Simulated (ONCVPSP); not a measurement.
**What one change does to a pseudopotential (Ac, ONCV)**

| Quantity | Value |
| --- | --- |
| Element | Ac |
| Generator | ONCVPSP 4.0.1 |
| Type | optimised norm-conserving Vanderbilt (ONCV) |
| Functional | LDA (Perdew-Zunger) |
| Relativity | scalar-relativistic |
| Frozen core | [Xe] 4f14 5d10 |
| Valence charge | 11 |
| Reference configuration | 6s2 6p6 (charge +3) |
| Partial waves | 6s: rc 2.75 bohr, ncon 4, nbas 8, qcut 4.4 1/bohr, 2 projectors, debl 3.5 Ha; 6p: rc 3.10 bohr, ncon 4, nbas 8, qcut 5.5 1/bohr, 2 projectors, debl 1.9 Ha; d scattering state at 0.37 Ha: rc 2.35 bohr, ncon 4, nbas 8, qcut 3.7 1/bohr, 2 projectors, debl 1 Ha; f scattering state at 0.07 Ha: rc 3.05 bohr, ncon 4, nbas 7, qcut 4.2 1/bohr, 2 projectors, debl 2.7 Ha |
| Local potential | polynomial inside 2.05 bohr (lpopt 5, dvloc0 6 Ha) |
| Core correction | polynomial model core, fcfact 0.15 |

In the s channel the program set the typed energies aside and used -2.297, 0.050 Ha. In the p channel the program set the typed energies aside and used -1.524, 0.050 Ha. In the d channel the program set the typed energies aside and used 0.050, 1.050 Ha. In the f channel the program set the typed energies aside and used -0.779, 1.921 Ha.

Change: all radii but the core radius scaled by about 0.90 (s 2.48, p 2.78, d 2.12, f 2.74 bohr); local potential polynomial inside 1.84 bohr (lpopt 5, dvloc0 6 Ha).

Cutoffs: the cutoffs (Ha) at which the residual kinetic energy of the hardest occupied pseudo-wave falls to 1 and 0.1 mHa per electron; they do not see the model core or the augmentation charge, which bear on the density cutoff. Errors are all-electron minus pseudo energies relative to the spin-unpolarised reference configuration.

Predict the effect on cutoff, ghosts and configuration errors.

The potential gets harder (6.4 Ha and 8.7 Ha → 8.4 Ha and 11 Ha); of the 3 tests that both files solve, the error grows in 0 and shrinks in 1 by more than 15 % and 0.3 meV (median size 34.3 → 27.5 meV); neither file shows a bound ghost. A smaller radius makes the pseudo-wave follow the all-electron one further in, where it bends more sharply, so more plane waves are needed.

```tsv
quantity	base	changed
cutoff, loose	6.4 Ha	8.4 Ha
cutoff, tight	8.7 Ha	11 Ha
loose cutoff by channel	s 6.4 Ha, p 5.9 Ha	s 7.5 Ha, p 8.4 Ha
bound ghosts	none	none
GHOST(+) flags under 300 eV	none	p at 194.0 eV
tests with a reliable result	3 of 4	3 of 4
error for 6s2 6p6 6d1 7s1, meV [ΔE -28.79 eV]	+43	+37
error for 6s2 6p6 6d1, meV [ΔE -17.26 eV]	+29	+27
error for 6s2 6p6 6d1 7p2, meV [ΔE -29.21 eV]	+34	+24
rms error of d²Exc/dni dnj with the model core, mHa	0.25	0.46
```

Base: The cutoffs count occupied waves only; projector 2 of the f channel, the hardest unoccupied one, needs 29 Ha at the loose tolerance. Changed file: The cutoffs count occupied waves only; projector 2 of the f channel, the hardest unoccupied one, needs 36 Ha at the loose tolerance.

Cost: of two timed runs behind this, the shorter took 5.9 s of wall time and the longer 6 s, on one thread (processor not recorded).
